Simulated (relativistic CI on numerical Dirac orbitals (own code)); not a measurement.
## Electric-dipole lines of Hs25+

Calculated at this level of theory: Dirac-Coulomb-Breit CI, separate exchange-only KLI orbitals for each configuration, QED by a radiative potential, unscaled Slater integrals (own radial code, finite nucleus).

Configurations in the expansion (outside the closed core [Xe] 4f14): 5d10 5f3 6s2, 5d10 5f4 6s, 5d10 5f3 6s 6p, 5d10 5f2 6s2 6p, 5d10 5f3 6s 6d, 5d10 5f2 6s2 5g, 5d9 5f4 6s2, 5d10 5f2 6s 6p2, 5d10 5f4 6d, 5d10 5f4 5g, 5d10 5f2 6s2 6d, 5d10 5f 6s2 6p 6d, 5d10 5f2 6s2 7s, 5d10 5f3 6s 7s, 5d10 5f2 6s2 6f, 5d10 5f2 6s2 7p, 5d10 5f2 6s2 8s, 5d10 5f2 6s2 7f, 5d10 5f2 6s2 9s, 5d10 5f 6s2 6p2, 5d10 5f 6s 6p3, 5d10 6s2 6p3, 5d10 5f 6s 6p2 6d, 5d10 6s2 5g 6p2, 5d10 5f 6s2 6d2, 5d10 5f 6s 6p 6d2, 5d10 6s2 6p 6d2, 5d10 5f 6s 6d3, 5d10 6s2 5g 6d2. Double excitations out of closed p, d and f shells are left out; levels of such configurations are missing from the list, as are those of other unlisted configurations, and high levels can miss mixing partners.

```csv
λ vac (nm),Lower,Upper,A (s⁻¹),gf,Branching (%)
23.677,5d10 5f3 6s2 2D°_3/2 [3],5d10 5f3 6s 6p 4F_5/2 [359],1.57e+06,7.94e-05,0.1
23.737,5d10 5f3 6s2 4I°_9/2 [1],5d10 5f3 6s 6p 4I_9/2 [330],6.76e+05,5.71e-05,0.0
24.239,5d10 5f3 6s2 4I°_9/2 [1],5d10 5f3 6s 6p 4K_11/2 [317],9.15e+05,9.67e-05,0.0
24.770,5d10 5f3 6s2 4I°_9/2 [1],5d10 5f3 6s 6p 2I_11/2 [308],1.58e+07,1.74e-03,0.2
24.781,5d10 5f3 6s2 4I°_11/2 [5],5d10 5f3 6s 6p 4G_11/2 [354],5.31e+05,5.87e-05,0.0
33.309,5d10 5f3 6s2 4I°_11/2 [5],5d10 5f3 6s 6p 2I_11/2 [259],4.62e+05,9.23e-05,0.0
60.858,5d10 5f3 6s2 4I°_9/2 [1],5d10 5f4 6s 4H_7/2 [115],1.76e+05,7.82e-05,80.9
67.031,5d10 5f3 6s2 2D°_3/2 [3],5d10 5f4 6s 2D_5/2 [128],1.74e+05,7.04e-05,30.7
67.432,5d10 5f3 6s2 4I°_9/2 [1],5d10 5f4 6s 4F_9/2 [93],1.45e+05,9.92e-05,63.2
84.605,5d10 5f3 6s2 4I°_11/2 [5],5d10 5f4 6s 2I_13/2 [110],2.18e+05,3.27e-04,83.4
85.518,5d10 5f3 6s2 2D°_3/2 [3],5d10 5f4 6s 4F_5/2 [85],1.26e+05,8.28e-05,68.9
99.354,5d10 5f3 6s2 4G°_5/2 [6],5d10 5f4 6s 4F_3/2 [86],1.08e+05,6.42e-05,39.8
113.80,5d10 5f3 6s2 4I°_11/2 [5],5d10 5f4 6s 6G_13/2 [64],5.03e+04,1.37e-04,80.5
129.36,5d10 5f3 6s2 2D°_3/2 [3],5d10 5f4 6s 2F_5/2 [42],1.04e+05,1.56e-04,91.1
```

Terms are leading LS components. Brackets give the number of a level in order of energy, since labels repeat. The list gives strong lines, with weight on those to low levels, without lines whose two gauges differ by over a factor of 2.5, among the lowest 400 of 8562 levels, so that lines to higher ones, which can be the strongest, are missing. Levels whose partners in the same complex of configurations lie outside the list can be far off, and so can their lines. Rates are taken at the computed energies, electric ones in the length gauge.

At this charge transitions that keep the count of f electrons are usually good to a few per cent. Terms inside the open d or f shell come out 10 to 20 % too wide with unscaled integrals. Levels that differ in their count of f electrons can be misplaced by several ten thousand cm⁻¹, since the correlation energy of f electrons is missing or only estimated; rates across such gaps can be off by orders of magnitude.

LS names give the leading component of a level, which can be under half, so a name can repeat, a term be missing and a line seem to break the LS rules.

Run time: the run behind this took 11 s of wall time on one thread of Arm Neoverse V2. The host was shared with other jobs.
